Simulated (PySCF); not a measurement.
**Do core-level shifts follow atomic charges?**

Compound: C₅H₁₅NSi₂.
Geometry (PBE0-D3(BJ)/def2-SVP, Å), atoms numbered from 1 in this order:
```xyz
23
C5H15NSi2 angstrom
C     -3.2656    0.7624    1.3665
C     -3.3846    0.5249   -0.1024
C     -2.8299   -0.4711   -0.8086
C     -1.9362   -1.5544   -0.2978
Si    -0.1059   -1.1329   -0.6090
Si     0.4890    0.7962    0.5968
N      2.1645    1.1691    0.3409
C      3.2568    0.2464    0.5272
H     -2.7247    1.7025    1.5708
H     -4.2591    0.8668    1.8331
H     -2.7303   -0.0434    1.8885
H     -3.9882    1.2535   -0.6560
H     -3.0072   -0.4791   -1.8906
H     -2.1517   -2.5108   -0.8024
H     -2.0607   -1.7257    0.7836
H      0.1169   -0.9013   -2.0727
H      0.7509   -2.2989   -0.2072
H      0.0931    0.5653    2.0355
H     -0.2881    1.9837    0.1252
H      2.4334    2.1432    0.4253
H      2.9384   -0.7739    0.2584
H      4.1073    0.4942   -0.1302
H      3.6409    0.1985    1.5656
```

Binding energies: delta-SCF UKS SCAN, pcX-2 on the ionised atom, pcseg-1 elsewhere, spin-free X2C in PySCF 2.14.0. Charges: PBE0/pcSseg-1 ground-state density, for the ionised atom.

```tsv
atom	environment	C 1s (eV)	Mulliken (e)	IAO (e)	Hirshfeld (e)	ESP (e)
C2	alkene CH carbon	289.81	-0.225	-0.158	-0.050	-0.004
C3	alkene CH carbon	290.01	-0.191	-0.155	-0.053	-0.427
C4	sp3 carbon bound to silicon	290.06	-0.484	-0.521	-0.153	-0.114
C1	allylic carbon	290.52	-0.250	-0.417	-0.114	-0.257
C8	N-methyl carbon	291.51	-0.102	-0.288	-0.066	0.000
```

Problem. Give the correlation coefficient and slope of binding energy on charge for each scheme.

Solution. Mulliken: r = 0.53, slope 2.6 eV per e; ESP: r = 0.33, slope 1.2 eV per e; Hirshfeld: r = 0.06, slope 0.9 eV per e; IAO: r = -0.15, slope -0.6 eV per e. Mulliken charges have the highest r, on only 5 points.

Problem. The point-charge model writes a binding energy as kq + V + constant, with V the potential of the other atoms' charges at the site. What does it give with the ESP charges?

Solution. V = Σ 14.40 eV Å × q/r over all other atoms: -2.16 eV at C2, +3.57 eV at C3, +0.78 eV at C4, +3.05 eV at C1, -0.99 eV at C8. Fitting binding energy − V to q gives k = 14.1 eV per e and leaves an rms residual of 0.68 eV, against 0.58 eV for the fit on q alone. The model has no term for differences in relaxation between sites.

Geometry: PBE0-D3(BJ)/def2-SVP, one conformer, isolated molecule.

Of two timed runs behind this (inputs of 23 atoms), the shorter took 81 s of wall time and the longer 7.7 min, on one thread of Arm Neoverse N1. Of these: PBE0/pcSseg-1 NMR shielding, 81 s. The hosts were shared with other jobs, which can slow a run.
